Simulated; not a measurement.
Program: an electronic-structure code.

input.yaml

```yaml
accuracy: low
crystal:
  lattice:
    - [7.958114, 0.0, 0.0]
    - [0.0, 7.958114, 0.0]
    - [0.0, 0.0, 7.958114]
  atoms:
    - { symbol: C, position: [0.3738424, 0.55206458, 0.04839094] }
    - { symbol: H, position: [0.49865595, 0.53324559, -0.00361357] }
    - { symbol: H, position: [0.34169938, 0.67018402, 0.1124738] }
    - { symbol: H, position: [0.31149699, 0.45006043, 0.11440703] }
    - { symbol: H, position: [0.29109921, 0.54500175, -0.05717165] }
    - { symbol: C, position: [0.68843962, 0.27001154, 0.37079043] }
    - { symbol: H, position: [0.81586193, 0.28256756, 0.31266229] }
    - { symbol: H, position: [0.64983043, 0.37956071, 0.42984691] }
    - { symbol: H, position: [0.71927804, 0.19637741, 0.47441295] }
    - { symbol: H, position: [0.59999088, 0.18986778, 0.29312286] }
    - { symbol: C, position: [0.82290259, 0.8860204, 0.32975256] }
    - { symbol: H, position: [0.77608766, 0.80475894, 0.42097818] }
    - { symbol: H, position: [0.92092132, 0.8382643, 0.23721434] }
    - { symbol: H, position: [0.8874566, 1.00845891, 0.3674835] }
    - { symbol: H, position: [0.71011614, 0.89337784, 0.24913219] }
    - { symbol: C, position: [0.66661488, 0.14764012, 0.90524532] }
    - { symbol: H, position: [0.57101908, 0.12852108, 0.80605314] }
    - { symbol: H, position: [0.72871523, 0.26283462, 0.9520283] }
    - { symbol: H, position: [0.74921998, 0.03801575, 0.88988016] }
    - { symbol: H, position: [0.57593771, 0.10657411, 1.01435794] }
    - { symbol: C, position: [0.88951101, 0.69937477, 0.87346855] }
    - { symbol: H, position: [0.93980542, 0.58456508, 0.93265915] }
    - { symbol: H, position: [0.78059255, 0.7247068, 0.95071058] }
    - { symbol: H, position: [0.82791686, 0.64314621, 0.76157168] }
    - { symbol: H, position: [0.96604722, 0.80806481, 0.83255474] }
    - { symbol: C, position: [0.25482041, -0.0065447, 0.22020701] }
    - { symbol: H, position: [0.31981865, 0.02772915, 0.33128351] }
    - { symbol: H, position: [0.12296285, -0.04521865, 0.27123735] }
    - { symbol: H, position: [0.32371983, -0.09817127, 0.1570466] }
    - { symbol: H, position: [0.23262359, 0.10603689, 0.14028875] }
    - { symbol: C, position: [0.44404603, 0.8340576, 0.72459527] }
    - { symbol: H, position: [0.55286197, 0.86942259, 0.65570729] }
    - { symbol: H, position: [0.37468682, 0.73439487, 0.6515691] }
    - { symbol: H, position: [0.35756177, 0.91040617, 0.76773667] }
    - { symbol: H, position: [0.48386662, 0.75906556, 0.84722305] }
    - { symbol: C, position: [0.21118385, 0.30478825, 0.56485483] }
    - { symbol: H, position: [0.32851307, 0.23563396, 0.59142135] }
    - { symbol: H, position: [0.13120174, 0.34333141, 0.67587093] }
    - { symbol: H, position: [0.13303159, 0.21211452, 0.48401853] }
    - { symbol: H, position: [0.24638217, 0.43488666, 0.52463409] }
basis:
  ecutwfc: 420.0
kpoints:
  mp_grid: { grid: [1, 1, 1] }
hamiltonian:
  xc: pbe
  dispersion: d3bj
scf:
  occupations: { method: fermi_dirac, width: 0.05 }
  lower_state_search: "off"
  max_iter: 54
md:
  timestep: 10.0
  n_steps: 25
  ensemble: nvt_langevin
  temperature: 1000.0
  initial_velocities: maxwell_boltzmann
  seed: 463011
  friction: 0.05
  masses: [{ species: H, mass: 2.014 }]
```

Command:

```bash
$ dft run input.yaml --threads 1 --pin off --max-ram 3072MiB --backend cpu --events-out ev --progress --plain --runs-dir out
```

Task: Is this a sound run?

Result: The time step is many times too long. The program accepted the input, but its numbers aren't properties of this system. The run was cut off at its time limit.

```
WARN: dispersion: an atom stands within reach of a switch of its C6 between two reference coordination numbers of its element: through that C6 alone, e_disp changes by 0.025 eV or more while the distances to its neighbours run over a stretch of 0.05 Å that contains this geometry (sites counted from …
md step     0: t =     0.00 fs  T =   975.0 K  F+E_penalty+E_count = -2523.54268267 eV  E_kin = 5.041140 eV  (8 SCF iters)
md step     3: t =    30.00 fs  T = 72906036.7 K  F+E_penalty+E_count = -2308.96608937 eV  E_kin = 376953.369291 eV  (31 SCF iters)
md step     4: t =    40.00 fs  T = 31346667.1 K  F+E_penalty+E_count = -2398.79784513 eV  E_kin = 162074.806109 eV  (15 SCF iters)
md step     5: t =    50.00 fs  T = 12408067.3 K  F+E_penalty+E_count = -2425.66668922 eV  E_kin = 64154.670670 eV  (24 SCF iters)
md step     6: t =    60.00 fs  T = 4931011.3 K  F+E_penalty+E_count = -2392.52717983 eV  E_kin = 25495.300591 eV  (20 SCF iters)
md step     7: t =    70.00 fs  T = 2437278.1 K  F+E_penalty+E_count = -2415.97165207 eV  E_kin = 12601.702725 eV  (19 SCF iters)
md step     8: t =    80.00 fs  T = 989513.5 K  F+E_penalty+E_count = -2440.96574542 eV  E_kin = 5116.180314 eV  (16 SCF iters)
md step     9: t =    90.00 fs  T = 420316.5 K  F+E_penalty+E_count = -2435.56049185 eV  E_kin = 2173.204389 eV  (16 SCF iters)
[... lines left out ...]
md step    10: t =   100.00 fs  T = 6041791.8 K  F+E_penalty+E_count = -2267.90573965 eV  E_kin = 31238.480032 eV  (22 SCF iters)
```

Cost: the PBE-D3(BJ) dynamics run behind this (40 atoms in its input) was stopped at its time limit after 4.2 min of wall time on one thread of AMD EPYC 7B13 (Zen 3), with a peak memory of 0.54 GiB. The host was shared, and the program was a development build.
